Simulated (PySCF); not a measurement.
Isomers of C6H6Cl2Si, one GFN2-xTB conformer each. Single-point energies are computed at PBE0/pcSseg-1 (PySCF, gas phase, no added dispersion term), electronic only.

```tsv
SMILES	GFN2-xTB relative energy (kcal/mol)
C=C1C=C([SiH](Cl)Cl)C1=C	0.0
ClC(Cl)C#CC1=CC[SiH2]1	63.0
```

Conformers: `[CH2:1]=[C:2]1[CH:3]=[C:4]([SiH:5]([Cl:6])[Cl:7])[C:8]1=[CH2:9]` with C3–C4–Si5–Cl6 121°.

Problem. What does PBE0/pcSseg-1 give for the same structures?

Solution. 
```tsv
SMILES	PBE0/pcSseg-1 E (Eh)	PBE0/pcSseg-1 (kcal/mol)	GFN2-xTB (kcal/mol)	point group
C=C1C=C([SiH](Cl)Cl)C1=C	-1441.36994	0.0	0.0	C1
ClC(Cl)C#CC1=CC[SiH2]1	-1441.24424	78.9	63.0	Cs
```

Both levels put the same isomer lowest. As drawn, the higher has a C≡C bond, which the lower lacks.

Problem. Which frontier levels, dipoles and rotational constants go with these structures?

Solution. 
```json
{"SMILES": "C=C1C=C([SiH](Cl)Cl)C1=C", "HOMO (eV, PBE0/pcSseg-1)": "-7.16", "LUMO (eV)": "-1.77", "dipole (D)": "1.95", "A, B, C (MHz)": "1598, 627.1, 483.1"}
{"SMILES": "ClC(Cl)C#CC1=CC[SiH2]1", "HOMO (eV, PBE0/pcSseg-1)": "-7.19", "LUMO (eV)": "-1.58", "dipole (D)": "3.43", "A, B, C (MHz)": "2064, 364.3, 348.3"}
```

Of two timed runs behind this (PBE0/pcSseg-1 NMR shielding; inputs of 15 atoms), the shorter needed 33 s of wall time and the longer 35 s, on one thread of Arm Neoverse V2 or Intel Xeon 6975P-C. The hosts were shared with other jobs.
